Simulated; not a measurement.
Reactions of `CB[SiH2]BC`.

Computed with an electronic-structure code on PBE0-D4/def2-TZVP structures; ΔE is electronic, products minus reactants. CCSD(T)/CBS is the MP2 limit (def2-TZVPP, def2-QZVPP) plus CCSD(T) − MP2 in def2-TZVPP, frozen cores. This one scheme is used for every species, atoms too. No spin–orbit coupling; open shells (•) take unrestricted orbitals. Spin–orbit coupling would lower the free atoms: a little for B, C, Si. For Ge outer-core shells are correlated without core-valence functions, so the limit isn't a true one: a few kJ/mol of doubt a bond, and 10 to 20 or more in all where bonds break to atoms. Scalar relativity is left out up to krypton. Each species was taken in one conformer, which may not be the lowest.

```
                                                         reaction  CCSD(T)/CBS(def2) (kcal/mol)
             `CB[SiH2]BC` + `[AlH3]` → `C[BH][AlH2]` + `CB[SiH3]`                           5.0
                                 `CB[SiH2]BC` → `CBBC` + `[SiH2]`                             ?
                      `CB[SiH2]BC` + `NCS` → `CBSCN` + `CB[SiH3]`                         -30.9
                    `CB[SiH2]BC` + `OBCO` → `CB[SiH2]O` + `CBCBO`                         -50.2
                         `CB[SiH2]BC` + HCl → `CB[SiH2]Cl` + `BC`                             ?
                    `CB[SiH2]BC` + `BCCN` → `CB[SiH2]N` + `BCCBC`                         -30.1
`CB[SiH2]BC` + `[SiH3]N[SiH3]` → `CBN([SiH3])[SiH3]` + `CB[SiH3]`                         -31.6
                          `CB[SiH2]BC` + H₂S → `CB[SiH2]S` + `BC`                         -16.6
       `CB[SiH2]BC` + `B[S][GeH3]` → `BS[SiH2]BC` + `C[BH][GeH3]`                          -4.8
                         `CB[SiH2]BC` → 2 B• + 2 C• + 10 H• + Si•                             ?
```

(1) Fill in the missing values. (An estimate is asked.)

Largest T1 diagnostic: 0.014, for `[SiH2]`.

Results:

(1) The calculation gave: `CB[SiH2]BC` → `CBBC` + `[SiH2]`: +51.8 kcal/mol; `CB[SiH2]BC` + HCl → `CB[SiH2]Cl` + `BC`: -24.8 kcal/mol; `CB[SiH2]BC` → 2 B• + 2 C• + 10 H• + Si•: +1264.6 kcal/mol.

Wall times of runs on species here (2 to 15 atoms): PBE0-D4/def2-TZVPP single point (24 runs), 0.2 to 9.5 s each on 2 to 4 threads, plus one NVIDIA H100 GPU for one of the runs; PBE0-D4/def2-TZVP vibrational analysis (20 runs), 0.9 s to 3.6 min each on 2 to 4 threads, plus one NVIDIA H100 GPU for one of the runs. They ran on various AMD EPYC and Arm Neoverse processors (where recorded). Some hosts and some GPUs were shared, so the times are rough. The program was a development build.
